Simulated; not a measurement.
Values are calculated unless marked as measured or tabulated.
All-electron atom: Rf8+ in [Xe] 4f14 5d10 5f10.5 6s1.5 6p6 (fractional occupations, a model configuration). Code: a radial shooting solver on a logarithmic mesh with Libxc functionals. Model: non-relativistic Kohn-Sham, LDA (Slater exchange, VWN5 correlation), spin-unpolarised, spherical densities, point nucleus; relativity is left out, which matters for an element this heavy.

Local quantities along the radius. ELF = 1/(1 + alpha^2) is the electron localisation function; alpha = (tau - tau_W)/tau_unif compares the Pauli kinetic energy density with that of the uniform gas; s = |grad rho|/(2 (3 pi^2)^(1/3) rho^(4/3)) is the reduced gradient; 4 pi r^2 rho is in e/bohr; -r V(r) is the screened charge that the Kohn-Sham potential presents (atomic units).

r (bohr),ELF,alpha,s,4 pi r^2 rho,-r V(r)
0.001198,0.999,0.02894,0.3908,11.45,103.2
0.001406,0.999,0.03068,0.3964,15.10,103.0
0.001637,0.999,0.03273,0.4026,19.50,102.9
0.001905,0.999,0.03529,0.4100,25.00,102.7
0.002218,0.999,0.03854,0.4187,31.75,102.5
0.002582,0.998,0.04269,0.4289,39.90,102.2
0.003006,0.998,0.04811,0.4410,49.53,101.9
0.0035,0.997,0.05529,0.4554,60.62,101.6
0.004074,0.996,0.06500,0.4724,72.98,101.2
0.004743,0.994,0.07844,0.4924,86.20,100.7
0.005521,0.991,0.09754,0.5160,99.63,100.2
0.006428,0.985,0.1254,0.5434,112.3,99.62
0.007483,0.973,0.1673,0.5746,123.2,98.94
0.008781,0.947,0.2362,0.6104,131.5,98.11
0.01022,0.896,0.3401,0.6439,135.4,97.22
0.0119,0.799,0.5022,0.6696,135.3,96.21
0.01385,0.645,0.7421,0.6737,132.3,95.06
0.01613,0.477,1.048,0.6373,128.4,93.77
0.01878,0.364,1.321,0.5477,127.1,92.32
0.02186,0.339,1.395,0.4233,131.4,90.70
0.02545,0.401,1.223,0.3155,143.2,88.89
0.02963,0.523,0.9547,0.2658,161.2,86.88
0.03449,0.642,0.7474,0.2751,180.7,84.65
0.04015,0.699,0.6558,0.3209,194.7,82.20
0.04674,0.679,0.6878,0.3776,197.6,79.52
0.05441,0.579,0.8522,0.4153,189.5,76.60
0.06386,0.443,1.121,0.3934,177.2,73.27
0.07434,0.392,1.246,0.3063,173.2,69.88
0.08654,0.463,1.078,0.2289,181.6,66.27
0.1007,0.593,0.8286,0.2305,194.7,62.47
0.1173,0.660,0.7172,0.2976,196.8,58.50
0.1365,0.599,0.8190,0.3771,179.6,54.40
0.159,0.431,1.149,0.3868,153.5,50.20
0.1851,0.354,1.350,0.2699,140.0,45.95
0.2154,0.479,1.042,0.1752,146.2,41.72
0.2508,0.660,0.7180,0.2231,154.2,37.58
0.292,0.715,0.6321,0.3590,140.4,33.62
0.3399,0.589,0.8356,0.5182,104.2,29.92
0.3957,0.315,1.476,0.5459,69.71,26.46
0.4643,0.280,1.604,0.2801,56.16,23.08
0.5406,0.546,0.9117,0.1842,58.99,20.12
0.6293,0.697,0.6586,0.2942,58.88,17.44
0.7326,0.646,0.7402,0.4445,48.52,15.12
0.8529,0.482,1.036,0.5599,34.16,13.23
0.9929,0.364,1.321,0.5837,23.15,11.77
1.156,0.404,1.214,0.5776,16.51,10.69
1.346,0.544,0.9160,0.6878,11.69,9.922
1.567,0.630,0.7661,0.9782,7.227,9.389
1.824,0.588,0.8378,1.528,3.548,9.015
2.123,0.394,1.240,2.577,1.305,8.732
2.472,0.141,2.470,4.760,0.3432,8.503
2.9,0.020,7.045,10.23,0.05560,8.308
3.377,0.001,26.36,24.29,0.006296,8.170
3.931,0.000,139.6,67.52,0.0004319,8.080

On this mesh the ELF has minima near r = 0.022, 0.074, 0.19, 0.46, 0.99 bohr, which separate the shells, and maxima near 0.040 (0.70), 0.12 (0.66), 0.29 (0.71), 0.63 (0.70), 1.6 (0.63).

Self-consistent cycle (total energy in hartree, residual of the potential): 1: -34253.51275, 3e+01; 2: -34296.62111, 2e+01; 3: -34311.05524, 1e+00; 4: -34311.16947, 1e+00; 5: -34311.24912, 9e-02; 6: -34311.25061, 2e-02; 7: -34311.25068, 4e-04; 8: -34311.25068, 5e-04; 9: -34311.25068, 2e-04; 10: -34311.25068, 7e-06; 11: -34311.25068, 5e-06; 12: -34311.25068, 1e-06; 13: -34311.25068, 3e-09.

The run behind this took 0.2 s (wall time) on one thread (processor not recorded).
